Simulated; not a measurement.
**Nudged elastic band run: ClH5Sn**

Input:

```yaml
crystal:
  periodic: [false, false, false]
  atoms:
    - { symbol: Sn, position_ang: [0.271044, 0.0, -0.158094] }
    - { symbol: H, position_ang: [0.073553, 0.0, 1.567091] }
    - { symbol: H, position_ang: [1.962041, 0.0, -0.496945] }
    - { symbol: H, position_ang: [-0.466988, 1.416237, -0.799027] }
    - { symbol: H, position_ang: [-0.466988, -1.416237, -0.799027] }
    - { symbol: Cl, position_ang: [-3.130702, 0.0, 1.879246] }
    - { symbol: H, position_ang: [-1.847662, 0.0, 2.104657] }
basis:
  gaussian: { orbitals: def2-SVP }
hamiltonian:
  xc: pbe
neb:
  order_check: false
  images: 5
  f_tol: 0.03
  max_iterations: 60
  final_atoms:
    - { symbol: Sn, position_ang: [-0.37294189, 0.0, -0.83959406] }
    - { symbol: H, position_ang: [-0.24632634, 0.0, 3.74689227] }
    - { symbol: H, position_ang: [1.03130038, 0.0, 0.16251669] }
    - { symbol: H, position_ang: [-0.51399814, 1.433998, -1.78582417] }
    - { symbol: H, position_ang: [-0.51399814, -1.433998, -1.78582417] }
    - { symbol: Cl, position_ang: [-2.24284184, 0.0, 0.63844838] }
    - { symbol: H, position_ang: [-0.74689603, 0.0, 3.16128606] }
  initial_path:
    images:
      - { positions_ang: [[0.271044, 0.0, -0.158094], [0.073553, 0.0, 1.567091], [1.962041, 0.0, -0.496945], [-0.466988, 1.416237, -0.799027], [-0.466988, -1.416237, -0.799027], [-3.130702, 0.0, 1.879246], [-1.847662, 0.0, 2.104657]] }
      - { positions_ang: [[0.18411038, 0.0, -0.1015793], [0.0371181, 0.0, 1.74504198], [1.86249289, 0.0, -0.50853011], [-0.57676116, 1.41742467, -0.72796613], [-0.57676116, -1.41742467, -0.72796613], [-2.94701437, 0.0, 1.5225465], [-1.58888668, 0.0, 2.0963542]] }
      - { positions_ang: [[0.09717676, 0.0, -0.0450646], [0.0006832, 0.0, 1.92299295], [1.76294478, 0.0, -0.52011523], [-0.68653432, 1.41861233, -0.65690526], [-0.68653432, -1.41861233, -0.65690526], [-2.76332673, 0.0, 1.165847], [-1.33011137, 0.0, 2.0880514]] }
      - { positions_ang: [[0.01024314, 0.0, 0.0114501], [-0.03575169, 0.0, 2.10094393], [1.66339667, 0.0, -0.53170034], [-0.79630748, 1.4198, -0.58584439], [-0.79630748, -1.4198, -0.58584439], [-2.5796391, 0.0, 0.8091475], [-1.07133605, 0.0, 2.07974859]] }
      - { positions_ang: [[-0.11748521, 0.0, -0.27223129], [-0.10594324, 0.0, 2.64959338], [1.4526979, 0.0, -0.30029466], [-0.70220437, 1.42453267, -0.98583765], [-0.70220437, -1.42453267, -0.98583765], [-2.46737335, 0.0, 0.7522478], [-0.96318938, 0.0, 2.44026108]] }
      - { positions_ang: [[-0.24521355, 0.0, -0.55591267], [-0.17613479, 0.0, 3.19824283], [1.24199914, 0.0, -0.06888899], [-0.60810126, 1.42926533, -1.38583091], [-0.60810126, -1.42926533, -1.38583091], [-2.35510759, 0.0, 0.69534809], [-0.8550427, 0.0, 2.80077357]] }
      - { positions_ang: [[-0.37294189, 0.0, -0.83959406], [-0.24632634, 0.0, 3.74689227], [1.03130038, 0.0, 0.16251669], [-0.51399814, 1.433998, -1.78582417], [-0.51399814, -1.433998, -1.78582417], [-2.24284184, 0.0, 0.63844838], [-0.74689603, 0.0, 3.16128606]] }
```

Run as:

```bash
$ dft run input.yaml --threads 1 --pin off --max-ram 2048MiB --backend cpu --events-out ev --progress --plain --runs-dir out
```

Output, in part (warnings, iteration lines, the closing report on the highest movable image, with atoms numbered from 0):

```
NEB end point (image 0): max|allowed force component| = 1.005e-3 eV/Å (the criterion of neb.relax_end_points is 1.000e-2)
NEB end point (image 6): max|allowed force component| = 2.095e-2 eV/Å (the criterion of neb.relax_end_points is 1.000e-2)
NEB iter   1: max|band force component| = 4.198e0 eV/Å  barrier→ = 2.1520 eV  barrier← = 2.7751 eV  Δτ_max = 0.2000 Å  (174 SCF iters)
NEB iter   2: max|band force component| = 1.430e0 eV/Å  barrier→ = 1.4708 eV  barrier← = 2.0939 eV  Δτ_max = 0.2000 Å  (146 SCF iters)
NEB iter   3: max|band force component| = 2.410e0 eV/Å  barrier→ = 0.9783 eV  barrier← = 1.6014 eV  Δτ_max = 0.1024 Å  (136 SCF iters)
NEB iter   4: max|band force component| = 1.282e0 eV/Å  barrier→ = 1.0214 eV  barrier← = 1.6445 eV  Δτ_max = 0.2000 Å  (132 SCF iters)
NEB iter   5: max|band force component| = 7.031e-1 eV/Å  barrier→ = 1.0939 eV  barrier← = 1.7171 eV  CI = image 2  Δτ_max = 0.1691 Å  (129 SCF iters)
NEB iter   6: max|band force component| = 7.470e-1 eV/Å  barrier→ = 1.0783 eV  barrier← = 1.7014 eV  CI = image 2  Δτ_max = 0.0853 Å  (129 SCF iters)
NEB iter   7: max|band force component| = 2.481e-1 eV/Å  barrier→ = 1.0712 eV  barrier← = 1.6943 eV  CI = image 2  Δτ_max = 0.1715 Å  (129 SCF iters)
NEB iter   8: max|band force component| = 9.574e-1 eV/Å  barrier→ = 1.0636 eV  barrier← = 1.6867 eV  CI = image 2  Δτ_max = 0.0851 Å  (124 SCF iters)
NEB iter   9: max|band force component| = 2.637e-1 eV/Å  barrier→ = 1.0619 eV  barrier← = 1.6850 eV  CI = image 2  Δτ_max = 0.0511 Å  (121 SCF iters)
NEB iter  10: max|band force component| = 7.838e-2 eV/Å  barrier→ = 1.0615 eV  barrier← = 1.6846 eV  CI = image 2  Δτ_max = 0.0104 Å  (121 SCF iters)
NEB iter  11: max|band force component| = 4.716e-2 eV/Å  barrier→ = 1.0615 eV  barrier← = 1.6846 eV  CI = image 2  Δτ_max = 0.0158 Å  (95 SCF iters)
NEB iter  12: max|band force component| = 5.437e-2 eV/Å  barrier→ = 1.0615 eV  barrier← = 1.6846 eV  CI = image 2  Δτ_max = 0.0079 Å  (95 SCF iters)
NEB iter  13: max|band force component| = 1.092e-2 eV/Å  barrier→ = 1.0615 eV  barrier← = 1.6846 eV  CI = image 2  Δτ_max = 0.0000 Å  (218 SCF iters)
Total energy: -18423.77820930 eV, -677.0613611063 hartree
Atom 0 at    -0.194504    -0.000000    -0.132265 Å, force    -0.000332     0.000000    -0.000163 eV/Å
Atom 1 at    -0.036836    -0.000000     1.886669 Å, force     0.000094    -0.000000     0.000057 eV/Å
Atom 2 at     1.550307    -0.000000    -0.020962 Å, force     0.000162     0.000000     0.000015 eV/Å
Atom 3 at    -0.683418     1.490822    -0.831710 Å, force     0.000062    -0.000013     0.000057 eV/Å
Atom 4 at    -0.683418    -1.490822    -0.831710 Å, force     0.000062     0.000013     0.000057 eV/Å
Atom 5 at    -2.572169     0.000000     1.319242 Å, force    -0.000006     0.000000    -0.000019 eV/Å
Atom 6 at    -0.985664     0.000000     1.908638 Å, force    -0.000041    -0.000000    -0.000004 eV/Å
Dipole moment:     0.534796     0.000000    -0.302990 e Å
```

It converged. A vibrational analysis at the climbing image gives 2 clearly imaginary modes (937i, 89i cm⁻¹): a point of higher order. A lower path may pass nearby, or the ends, which weren't checked, may share the extra mode. The orbitals stay closed-shell, which can raise the energy where a bond breaks towards radicals; this wasn't checked here.

Final band (atoms are numbered from 1 in the order of the input):

| image | path coordinate (Å) | energy (kcal/mol) | Sn1–H2 (Å) | Cl6–H7 (Å) | Sn1–Cl6 (Å) |
| --- | --- | --- | --- | --- | --- |
| 0 | 0.00 | 0.0 | 1.74 | 1.30 | 3.97 |
| 1 | 0.78 | 4.3 | 1.77 | 1.33 | 3.30 |
| 2 | 1.56 | 24.5 | 2.03 | 1.69 | 2.79 |
| 3 | 2.36 | 3.1 | 2.54 | 2.15 | 2.47 |
| 4 | 3.16 | -10.5 | 3.16 | 2.46 | 2.39 |
| 5 | 3.96 | -14.1 | 3.92 | 2.80 | 2.38 |
| 6 | 4.76 | -14.4 | 4.59 | 2.93 | 2.38 |

Run time: 100 s on 1 thread of Arm Neoverse V2 (shared host), peak memory 0.12 GiB.
